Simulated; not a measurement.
Reactions of Ge2H6O (`[OH][GeH2][GeH3]`).

Calculated with an electronic-structure code (gas phase, PBE0-D4/def2-TZVP geometries, no zero-point term in ΔE). CCSD(T)/CBS adds triple-zeta CCSD(T) − MP2 to the extrapolated MP2 energy (def2 sets, frozen cores). This one scheme is used for every species. Double bonds are as drawn, so ΔE can hold a change between cis and trans. Open shells (•) are unrestricted, without spin–orbit coupling. For Ga, Ge outer-core shells are correlated without core-valence functions, which leaves a few kJ/mol of doubt a bond. Scalar relativity is left out up to krypton. Each species was taken in one conformer, which may not be the lowest.

| reaction | HF/CBS(def2) (kJ/mol) | CCSD(T)/CBS(def2) (kJ/mol) |
| --- | --- | --- |
| `[OH][GeH2][GeH3]` + `CO/C(C)=C\F` → `C/[C]([GeH3])=C\F` + `C[O][GeH2][OH]` | -70 | -68 |
| `[OH][GeH2][GeH3]` + `FCCl` → `[F][GeH3]` + `[OH][GeH2][CH2]Cl` | -105 | -99 |
| `[OH][GeH2][GeH3]` + `C[SiH2]N` → `C[SiH2][NH][GeH3]` + `[OH][GeH3]` | 4 | 18 |
| `[OH][GeH2][GeH3]` + `[CH3][GaH][F]` → `[OH][GeH2][GeH2][F]` + `[CH3][GaH2]` | 53 | 65 |
| `[OH][GeH2][GeH3]` + `F[SiH2]C[SiH3]` → `[OH][GeH2][CH2][SiH3]` + `F[SiH2][GeH3]` | 36 | 29 |
| `[OH][GeH2][GeH3]` + CH₃OH → `C[O][GeH2][OH]` + GeH₄ | -30 | -13 |
| `[OH][GeH2][GeH3]` + `O[SiH](F)F` → `F[SiH](F)[O][GeH3]` + `[OH][GeH3]` | -41 | -11 |
| `[OH][GeH2][GeH3]` + `[SiH3]`• → `[OH][GeH][GeH3]`• + SiH₄ | -40 | -41 |
| `[OH][GeH2][GeH3]` + `N[SiH](F)F` → `F[SiH](F)[NH][GeH3]` + `[OH][GeH3]` | 3 | 18 |
| `[OH][GeH2][GeH3]` + `O[SiH2]N[SiH](O)F` → `[OH][GeH]([OH])[GeH3]` + `O[SiH](F)N[SiH3]` | 70 | 68 |

Largest T1 diagnostic: 0.015, for `[SiH3]`•.

Wall-clock times of runs on species here (4 to 13 atoms): PBE0-D4/def2-TZVP relaxation (27 runs), 2 s to 2.2 min each on 2 to 4 threads, plus one NVIDIA H100 GPU for 2 of the runs; PBE0-D4/def2-TZVP vibrational analysis (19 runs), 9 s to 3.6 min each on 2 to 4 threads. They ran on various AMD EPYC, Arm Neoverse and Intel Xeon processors (where recorded). Some hosts and some GPUs were shared, so the times are rough. The program was a development build.
